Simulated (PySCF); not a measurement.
**Computed properties of Ge(Cl)(Me)(OH)2 (CH5ClGeO2), SMILES [CH3][Ge]([OH])([OH])[Cl]**

CH5ClGeO2, SMILES [Cl][Ge]([OH])([OH])[CH3]. Coordinates come from a B3LYP-D3(BJ)/def2-SVP optimisation. The structure was generated by enumeration, and PubChem lists no compound with its InChIKey, so it may never have been made. The values are those of a single conformer. All values are computed for the isolated molecule unless a solvent is named; none is compared with measurement here.

**Structure.** All 24 harmonic modes at B3LYP-D3(BJ)/def2-SVP (PySCF) are real, so it is a minimum. With heavy atoms numbered as in [CH3:1][Ge:2]([OH:3])([OH:4])[Cl:5], the shortest bond between them is Ge2–O4 at 1.769 Å and the longest Ge2–Cl5 at 2.188 Å.

**Vibrations.** The strongest infrared lines (harmonic, unscaled, degenerate partners summed) lie at 890 cm⁻¹ (156 km/mol, H 89 %, O 8 %), 730 cm⁻¹ (120 km/mol, O 77 %, Ge 20 %), 910 cm⁻¹ (102 km/mol, H 88 %). The softest mode is at 63 cm⁻¹ and the zero-point energy is 40.8 kcal/mol.

**Electronic structure.** CAM-B3LYP/def2-TZVP (PySCF) places the frontier levels at -10.31 and 0.83 eV, a gap of 11.14 eV, and gives a dipole moment of 0.75 D and a mean polarisability of 57.8 bohr³. PBE/def2-TZVP (PySCF) at the same geometry gives -7.23 and -1.07 eV, so its gap is 4.98 eV narrower. An orbital gap is neither the optical nor the fundamental gap.

**Excitations.** TDDFT-B3LYP/def2-SVPD (PySCF) has S1 at 6.84 eV (181 nm, f = 0.027, weak); the most intense of the 10 singlets computed lies at 7.18 eV (f = 0.08). T1 (TDA) is at 6.45 eV. TDDFT-PBE/def2-SVPD (PySCF) puts S1 at 6.16 eV. No vertical singlet excitation falls in the visible range (under 3.1 eV).

**NMR.** GIAO shifts at B3LYP/pcSseg-1 (PySCF) (non-relativistic, atoms alike by connectivity averaged): ¹³C at 6.6 ppm against TMS; ¹H from 1.2 to 2.0 ppm against TMS. Without spin–orbit terms, shifts of atoms bonded to Cl or Br come out too high.
